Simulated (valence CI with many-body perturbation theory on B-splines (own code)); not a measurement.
# Questions on Lr70+

Computed by configuration interaction combined with many-body perturbation theory (CI+MBPT): five valence electrons over a frozen Dirac-Fock core [Ar] 3d10, radial functions for each j: 9 s, 9 p, 8 d, 6 f, 3 g, 1 h, with the one-electron correlation potential Σ1 (screened to all orders), the two-electron term Σ2, the three-electron term Σ3, Breit, model QED; selected single and double excitations, second order for the rest (own B-spline code, finite nucleus).

The last digits are not significant, and no measured levels were compared; by estimate large intervals hold to a few tenths of a per cent, small ones and those within an open d or f shell to about a per cent. Among the levels kept, up to 550 cm⁻¹ of a level comes from second order outside the variational space, and about a tenth of that is noise between levels of different J, which matters for small intervals.

Levels are named by their leading jj configuration (3d3/2^4 stands for four electrons in 3d with j = 3/2), which in mixed levels can hold well under half, so a name can repeat and another be missing.

Rates and lifetimes use the calculated energies. Strong lines usually hold to 10 to 20 %, long lifetimes can be off by a factor of two.

(1) What is the ground level?

(2) What are the static dipole polarisabilities of the lowest levels?

(3) What is the ionisation energy?

(4) How well does LS coupling describe the low levels?

(5) Where does the other parity begin?

(6) Name the longest-lived excited levels whose lifetime is computed, and their main decay.

(7) Among levels below 1264.2 eV, which E1 lines absorb most strongly from the ground level?

Results:

(1) (4s^2 4p1/2^2 4p3/2) J=3/2, composition 49 % 4s2.4p3 2P° + 27 % 4s2.4p3 2D° + 23 % 4s2.4p3 4S°, g = 1.330.

(2) (4s^2 4p1/2^2 4p3/2) J=3/2 0.00513 (tensor 0.00021) bohr³, of which the core gives 0.000403.

(3) 5252.1 eV; NIST lists 5250 ± 60 eV (theoretical).

(4) Among the lowest 20 levels the leading LS term, summed over configurations, holds 55 % on average. For single configurations the figures are 54 % in LS and 98 % in jj coupling. Terms mix most in the J = 5/2 level at 387.1 eV, where the leading one holds 36 %.

(5) At (4s^2 4p1/2^2 4d3/2) J=3/2, 262.6 eV.

(6) (4s^2 4p1/2 4p3/2 4d5/2) J=9/2 at 953.1 eV lives 3.04 ns, mostly by E2 to (4s^2 4p1/2^2 4d5/2) J=5/2; (4s^2 4p1/2 4p3/2^2) J=5/2 at 579.1 eV lives 1.53 ns, mostly by E2 to (4s^2 4p1/2^2 4p3/2) J=3/2; (4s^2 4p1/2 4p3/2^2) J=1/2 at 590.4 eV lives 912 ps, mostly by M1 to (4s^2 4p1/2^2 4p3/2) J=3/2.

(7) to (4s^2 4p1/2 4p3/2 4d3/2) J=5/2 at 1.434 nm, f = 0.884; to (4s^2 4p1/2 4p3/2 4d3/2) J=3/2 at 1.428 nm, f = 0.859; to (4s 4p1/2^2 4p3/2^2) J=3/2 at 1.585 nm, f = 0.360.

Timing: the run behind this needed 3.9 min of wall time on one thread of Arm Neoverse V1. The host was shared, so the time is rough.
